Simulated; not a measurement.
Reactions of ClFGeH₅NSi, SMILES `F[SiH](Cl)[NH][GeH3]`.

Computed with an electronic-structure code on PBE0-D4/def2-TZVP structures; ΔE is electronic, products minus reactants. CBS: MP2 limit from def2 TZ/QZ plus the TZ coupled-cluster correction, frozen cores. This one scheme is used for every species. Open shells (•) are unrestricted, without spin–orbit coupling. def2 core potentials past Kr. For Ge, I outer-core shells are correlated without core-valence functions, which leaves a few kJ/mol of doubt a bond. Scalar relativity is left out up to krypton. One conformer a species, not always the lowest.

Task: Order these by ΔE at CCSD(T)/CBS, lowest first. (Estimate.)
A. `F[SiH](Cl)[NH][GeH3]` + `[CH3][AlH][SH]` → `[CH3][AlH][S][GeH3]` + `N[SiH](F)Cl`
B. `F[SiH](Cl)[NH][GeH3]` + `CC=S` → `CC(=S)[SiH](F)Cl` + `[NH2][GeH3]`
C. `F[SiH](Cl)[NH][GeH3]` → `F[Si]Cl` + `[NH2][GeH3]`
D. `F[SiH](Cl)[NH][GeH3]` + `[SiH3][GeH2][SiH2][GeH2][GeH3]` → `[GeH3][SiH2][GeH2][SiH2][GeH2][GeH3]` + `N[SiH](F)Cl`
E. `F[SiH](Cl)[NH][GeH3]` + `F[SiH2]Cl` → `F[SiH](F)Cl` + `Cl[SiH2][NH][GeH3]`
F. `F[SiH](Cl)[NH][GeH3]` → `[NH][GeH3]`• + `F[SiH]Cl`•
G. `F[SiH](Cl)[NH][GeH3]` + `C[CH2][AlH2]` → `[AlH2][CH2][CH2][GeH3]` + `N[SiH](F)Cl`
H. `F[SiH](Cl)[NH][GeH3]` + HI → `[GeH3][I]` + `N[SiH](F)Cl`

Result: H (-71.3 kJ/mol), A (-38.0 kJ/mol), D (-16.0 kJ/mol), E (-1.2 kJ/mol), G (+26.7 kJ/mol), B (+84.3 kJ/mol), C (+236.1 kJ/mol), F (+516.4 kJ/mol).

Largest T1 diagnostic: 0.016, for `CC=S`.

Wall times of runs on species here (2 to 20 atoms): PBE0-D4/def2-TZVP relaxation (19 runs), 2 s to 4.2 min each on 2 to 6 threads, plus one NVIDIA H100 GPU for 2 of the runs; PBE0-D4/def2-TZVP vibrational analysis (15 runs), 3.6 s to 8 min each on 2 to 4 threads. They ran on various AMD EPYC, Arm Neoverse and Intel Xeon processors (where recorded). Some hosts and some GPUs were shared, so the times are rough. The program was a development build.
